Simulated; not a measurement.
Relaxations of different proposals for one formula. Si(Me)(OMe)3. Multiplicity 1 throughout.

Calculation: B3LYP (VWN5)/def2-SVP, restricted.

```csv
,start,first stationary point,final structure,point group,ΔE (kcal/mol)
A,"square planar, trans C/O, O/O",minimum,"same bonds, tetrahedral; against C: another conformation, C–O–Si–C torsions 54/55/180° against 55/87/169°",C1 (close to Cs),1.4
B,square pyramidal with the centre at the apex,minimum,"same bonds, tetrahedral",C1,0.1
C,ligands placed rigidly round Si: trigonal monopyramidal,minimum,"same bonds, tetrahedral",C1,0.0
D,"trigonal monopyramidal, O at the apex",minimum,"same bonds, tetrahedral",C1,0.0
```

ΔE is the electronic energy of the final structure above the lowest one found. Bonds are judged by distance (1.2 times the sum of covalent radii, 1.32 for bridging hydrogen, 1.5 where pieces are held stiffly; atoms across a flat four-ring of two O, N, S or halogen bridges, and doubly bridged s-block atoms, are not joined). An optimiser finds the nearest stationary point, so a lower structure may exist.
